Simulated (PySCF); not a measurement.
Isomers C₅H₇ClO₂:

A. SMILES O=C([C@@H]1[C@H](OC)C1)Cl
B. ethyl 2-chloroacrylate
C. SMILES C/C=C(/OC)C(=O)Cl
D. SMILES C=C(Cl)OC(=O)CC

Spectrum 1. ¹³C{¹H} NMR (computed): δ 174.7 (C), 153.3 (C), 122.6 (CH), 56.0 (CH3), 17.5 (CH3).

Spectrum 2. ¹³C{¹H} NMR (computed): δ 168.2 (C), 143.6 (C), 134.0 (CH2), 65.3 (CH2), 15.8 (CH3).

Spectrum 3. ¹³C{¹H} NMR (computed): δ 177.4 (C), 154.5 (C), 105.5 (CH2), 32.5 (CH2), 10.6 (CH3).

Spectrum 4. ¹³C{¹H} NMR (computed): δ 178.5 (C), 67.2 (CH), 60.3 (CH3), 33.7 (CH), 18.7 (CH2).

Isolated molecule, one computed conformer, relativity neglected, one averaged value for each set of equivalent atoms. GFN2-xTB geometry; shieldings: GIAO PBE0/pcSseg-1; PySCF 2.14.0 with density-fitted response routines.

Chemical shifts δ = σref − σ; ¹³C (σ = 186.93 ppm) vs TMS, all at this level. Shifts are as computed. Against solution values, carbons near 30 ppm lie about +3 ppm off and those near 130 ppm about +5 ppm; carbons on Cl a further +6 ppm. Of 1211 compounds with measured shifts, 218 miss one by over three times the rms of a fit or turn the order of signals round; such compounds aren't used in these exercises. Carbons bonded to Cl come out too deshielded.

**Question.** Match each spectrum to its structure.

**Answer.** 1–C, 2–B, 3–D, 4–A.

- Spectrum 1 (C): 5 ¹³C signals; δC 153.3 is an alkene carbon bearing oxygen; δC 56.0 is a methyl carbon bonded to O.
- Spectrum 2 (B): 5 ¹³C signals; δC 168.2 is an ester carbonyl carbon; δC 143.6 is an α carbon of a C=C–C=O unit.
- Spectrum 3 (D): 5 ¹³C signals; δC 177.4 is an ester carbonyl carbon; δC 154.5 is an alkene carbon bearing oxygen.
- Spectrum 4 (A): 5 ¹³C signals; δC 67.2 is a three-membered-ring carbon; δC 60.3 is a methyl carbon bonded to O.

Timing: 4 timed runs behind this (PBE0/pcSseg-1 NMR shielding; inputs of 15 atoms) took 22 to 89 s of wall time each, on one thread of Arm Neoverse V2 (where recorded). Some hosts were shared, so the times are rough.
